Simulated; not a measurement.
Reactions of `N=[C]([SiH3])[GeH3]`.

Isolated molecules relaxed with PBE0-D4/def2-TZVP; ΔE leaves out vibrations. CBS: MP2 limit from def2 TZ/QZ plus the TZ coupled-cluster correction, frozen cores. This one scheme is used for every species. For Ga, Ge, Se outer-core shells are correlated without core-valence functions, which leaves a few kJ/mol of doubt a bond. Scalar relativity is left out up to krypton. Each species was taken in one conformer, which may not be the lowest.

```json
{"reaction": "`N=[C]([SiH3])[GeH3]` + `CO[SiH2]S` → `CO[SiH2][S][GeH3]` + `N=C[SiH3]`", "CCSD(T)/CBS(def2) (kcal/mol)": "-16.3"}
{"reaction": "`N=[C]([SiH3])[GeH3]` + `ClBCl` → `Cl[B](Cl)[GeH3]` + `N=C[SiH3]`", "CCSD(T)/CBS(def2) (kcal/mol)": "-2.1"}
{"reaction": "`N=[C]([SiH3])[GeH3]` + H₂Se → `N=C([SiH3])[SeH]` + GeH₄", "CCSD(T)/CBS(def2) (kcal/mol)": "-0.2"}
{"reaction": "`N=[C]([SiH3])[GeH3]` + `[F][Ga]([F])[F]` → `[F][Ga]([F])[SiH3]` + `N=[C](F)[GeH3]`", "CCSD(T)/CBS(def2) (kcal/mol)": "?"}
{"reaction": "`N=[C]([SiH3])[GeH3]` + `C1=CN1` → `[GeH3][N]1C=C1` + `N=C[SiH3]`", "CCSD(T)/CBS(def2) (kcal/mol)": "?"}
{"reaction": "`N=[C]([SiH3])[GeH3]` + H₂S → `N=C([SiH3])S` + GeH₄", "CCSD(T)/CBS(def2) (kcal/mol)": "-0.4"}
{"reaction": "`N=[C]([SiH3])[GeH3]` + `[OH][GeH3]` → `[GeH3][O][GeH3]` + `N=C[SiH3]`", "CCSD(T)/CBS(def2) (kcal/mol)": "?"}
{"reaction": "`N=[C]([SiH3])[GeH3]` + H₂O → `N=[C](O)[GeH3]` + SiH₄", "CCSD(T)/CBS(def2) (kcal/mol)": "-1.0"}
{"reaction": "`N=[C]([SiH3])[GeH3]` + `CCN[SiH2]Cl` → `CC[N]([GeH3])[SiH2]Cl` + `N=C[SiH3]`", "CCSD(T)/CBS(def2) (kcal/mol)": "-6.0"}
```

Problem. Fill in the missing values. (Best estimate.)

Solution. Computed: `N=[C]([SiH3])[GeH3]` + `[F][Ga]([F])[F]` → `[F][Ga]([F])[SiH3]` + `N=[C](F)[GeH3]`: +10.9 kcal/mol; `N=[C]([SiH3])[GeH3]` + `C1=CN1` → `[GeH3][N]1C=C1` + `N=C[SiH3]`: 0.0 kcal/mol; `N=[C]([SiH3])[GeH3]` + `[OH][GeH3]` → `[GeH3][O][GeH3]` + `N=C[SiH3]`: -10.9 kcal/mol.

Largest T1 diagnostic: 0.015, for `[F][Ga]([F])[SiH3]`.

Wall times of runs on species here (3 to 16 atoms): PBE0-D4/def2-TZVP relaxation (23 runs), 0.6 s to 2.7 min each on 2 to 4 threads, plus one NVIDIA H100 GPU for 3 of the runs; PBE0-D4/def2-TZVP vibrational analysis (19 runs), 0.8 s to 3 min each on 2 to 4 threads, plus one NVIDIA H100 GPU for 2 of the runs. They ran on various AMD EPYC, Arm Neoverse and Intel Xeon processors (where recorded). Some hosts and some GPUs were shared with other jobs. The program was a development build.
